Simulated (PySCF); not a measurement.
fac-W(N2)3(CO)3, C3N6O3W (singlet state).
Structure used (PBE0-D3(BJ)/def2-SVP), in Å, numbered top down from 1:
```
atom  x, y, z in Å
W1    -0.0158   -0.0228   -0.0174
N2    -0.0058   -0.0044    2.1200
N3    -0.0086    0.0007    3.2289
C4    -0.0146   -0.0279   -2.0293
O5    -0.0241   -0.0413   -3.1775
N6     2.1212    0.0142    0.0354
N7     3.2299    0.0288    0.0580
C8    -2.0271   -0.0466   -0.0565
O9    -3.1747   -0.0714   -0.0900
N10    0.0085    2.1134    0.0274
N11    0.0143    3.2223    0.0456
C12   -0.0278   -2.0346   -0.0472
O13   -0.0448   -3.1825   -0.0752
```

Computed, not measured: PBE0-D3(BJ)/def2-SVP geometry optimisation, gas phase, def2 core potentials past Kr (PySCF).

Masses are those of the commonest isotopes; rigid-rotor values at the optimised geometry. 

(1) What are A, B and C (MHz)?

(2) What kind of rotor is it?

(3) Where do the R-branch lines fall?

(4) Estimate the classical rotational partition function at 10 K, 25 K and 298.15 K.

Answers

(1) Ia = 818.59, Ib = 850.23, Ic = 850.37 u·Å²; 505379 MHz·u·Å²/I gives A = 617.4, B = 594.4, C = 594.3 MHz.

(2) A prolate symmetric top, as the point group C3v requires two equal moments. Ray's parameter κ = (2B − A − C)/(A − C) = -0.991; −1 is the prolate and +1 the oblate limit.

(3) The dipole of 2.45 D lies along the symmetry axis, so ΔK = 0 and J+1 ← J falls at 2B(J+1) for every K: 1.19 GHz, 2.38 GHz, 3.57 GHz, 4.75 GHz, 5.94 GHz for J = 0 to 4.

(4) Point group C3v, symmetry number σ = 3; q = (√π/σ)·√((kT/h)³/(ABC)), k/h = 20836.6 MHz/K: 3810 at 10 K, 15000 at 25 K, 619000 at 298.15 K.

Not checked by PBE0-D3(BJ)/def2-SVP frequencies. These are rigid-rotor constants of the computed structure; measured ground-state constants (B0) also hold zero-point vibration.

Cost: the PBE0-D3(BJ)/def2-SVP geometry optimisation behind this (13 atoms in its input) took 4.5 min of wall time on one thread of Arm Neoverse V1, with a peak memory of 0.94 GiB. The host was shared with other jobs, which can slow a run.
